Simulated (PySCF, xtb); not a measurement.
C5H9NO, SMILES CN1CCCC1=O. The values are those of a single conformer.

Harmonic wavenumbers (cm⁻¹) from GFN2-xTB in xtb at its own minimum, in rising order: 132, 144, 156, 198, 278, 464, 522, 610, 631, 776, 860, 900, 984, 1004, 1041, 1088, 1095, 1111, 1137, 1183, 1195, 1263, 1276, 1291, 1314, 1394, 1408, 1455, 1462, 1482, 1488, 1500, 1776, 2877, 2947, 2950, 2971, 2977, 2999, 3020, 3028, 3031.

### Question
What does PBE-D3(BJ)/def2-SVP in PySCF give at its own minimum? (Estimate from the structure and the level; the computed values follow.)

### Answer
155, 158, 176, 217, 301, 466, 540, 604, 647, 736, 836, 877, 920, 976, 1017, 1039, 1092, 1100, 1141, 1173, 1194, 1244, 1267, 1282, 1301, 1363, 1386, 1395, 1415, 1417, 1438, 1470, 1785, 2904, 2936, 2985, 2987, 3003, 3006, 3061, 3070, 3076. Paired by order, the mean absolute difference is 25 cm⁻¹ and the zero-point energies are 84.9 and 84.6 kcal/mol.
